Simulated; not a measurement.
Coupled-cluster diagnostics for SiH2Me(nBu) (C₅H₁₄Si).

Geometry of the singlet (PBE-D4/def2-SVP):

```xyz
20

C     2.945    0.541   -1.665
C     0.370   -0.062    0.011
C    -0.986   -0.777    0.127
C    -1.704   -0.579    1.472
C    -2.128    0.862    1.761
Si    1.281   -0.360   -1.628
H     1.500   -1.842   -1.817
H     0.419    0.115   -2.773
H     3.602    0.192   -0.842
H     2.806    1.635   -1.550
H     3.474    0.364   -2.623
H     1.043   -0.382    0.838
H     0.249    1.038    0.130
H    -1.657   -0.435   -0.695
H    -0.840   -1.866   -0.042
H    -2.602   -1.235    1.494
H    -1.044   -0.946    2.291
H    -2.673    0.940    2.724
H    -1.257    1.547    1.823
H    -2.799    1.251    0.966
```

Correlated methods freeze 10 core orbitals. Another isomer (singlet) lies 0.90 eV lower at PBE0-D4/def2-TZVP; other spin states weren't run for this one.

Task: Estimate the CCSD(T) correlation energy, the shares of MP2 and (T), T1 and the reference's ⟨S²⟩ for: charge 0, singlet, own geometry in def2-SVP; and the rough time on 4 threads of Arm Neoverse V1 on a shared host.

Result: 
| state | basis | correlation (eV) | MP2 share (%) | (T) share (%) | T1 | ⟨S²⟩ (pure) | wall time |
| --- | --- | --- | --- | --- | --- | --- | --- |
| charge 0, singlet, own geometry | def2-SVP | -25.878 | 87.5 | 2.9 | 0.008 | 0.00 (0.00) | 40 s |
Customary marks for T1 are 0.02 (closed shells), 0.045 (open shells) and about 0.05 (3d metals). T1 stays under 0.02 throughout.
